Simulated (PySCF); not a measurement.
I₂Sn, triplet, geometry from GFN2-xTB (such geometries of metal compounds can be far from the true shape) (the spin is typed, not shown lowest) (core potentials on I, Sn).

Here is a job for PySCF.
```python
from pyscf import gto, scf, dft, solvent

mol = gto.Mole()
mol.atom = '''
    Sn    0.040516    0.027288    1.537001
    I     0.872173   -1.509753   -0.721919
    I    -0.910395    1.484010   -0.728082
'''
mol.basis = 'def2-svp'
mol.ecp = {'I': 'def2-svp', 'Sn': 'def2-svp'}
mol.charge = 0
mol.spin = 2
mol.verbose = 4
mol.build()

mf = dft.UKS(mol)
mf.xc = 'm062x'
mf = mf.PCM()
mf.with_solvent.method = 'IEF-PCM'
mf.with_solvent.eps = 78.3553
mf.with_solvent.lebedev_order = 11
mf.kernel()
mf.analyze()
```

Problem. What does this run give for the number of basis functions, dipole moment, <S^2>, HOMO energy, nuclear repulsion energy?

Solution. 
number of basis functions: 78
dipole moment: 4.64 D
<S^2>: 2.015
HOMO energy: -6.18 eV
nuclear repulsion energy: 298.7354 Eh

These values belong to the state on which the SCF converged, which isn't shown to be the lowest.
